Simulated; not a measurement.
Au(CO)(vinyl) (C₃H₃AuO), relaxed as a singlet with RKS B3LYP-D4/def2-SVP, starting from the GFN2-xTB geometry. Force threshold 0.02 eV/Å.

In the def2 sets Au takes a core potential; there is no spin–orbit coupling.

Start:

```xyz
8

Au    1.129    0.016    0.344
C     2.882   -0.402    0.937
O     3.507   -1.097    1.590
C    -0.866   -0.016    0.070
C    -1.524    0.511   -0.953
H    -1.494   -0.499    0.816
H    -1.029    1.015   -1.770
H    -2.604    0.472   -1.034
```

Question: Estimate the energy that the relaxation releases and the steps that it takes.

Answer: 7.2 kcal/mol, in 13 steps; 23 s on 4 threads of Arm Neoverse V1 on a shared host. No frequencies were taken in this run, so the end may be a saddle point.

Question: Does the start keep its bonding?

Answer: By distances, no bond broke or formed. The bond that changes most is Au1–C2, from 1.90 to 1.99 Å (atoms count from 1).

Question: Predict the relaxed structure.

Answer: 
```tsv
atom	x (Å)	y (Å)	z (Å)
Au1	0.9300	-0.3295	0.5903
C2	2.8478	-0.5880	1.0583
O3	3.9419	-0.7307	1.3185
C4	-1.0295	-0.0666	0.1166
C5	-1.4970	0.5476	-0.9833
H6	-1.7784	-0.4603	0.8189
H7	-0.8407	0.9764	-1.7483
H8	-2.5740	0.6510	-1.1710
```
Bond lengths: 2 × Au–C 1.99 to 2.03 Å; 1 × C–O 1.13 Å; 1 × C–C 1.34 Å; 3 × C–H 1.10 Å.
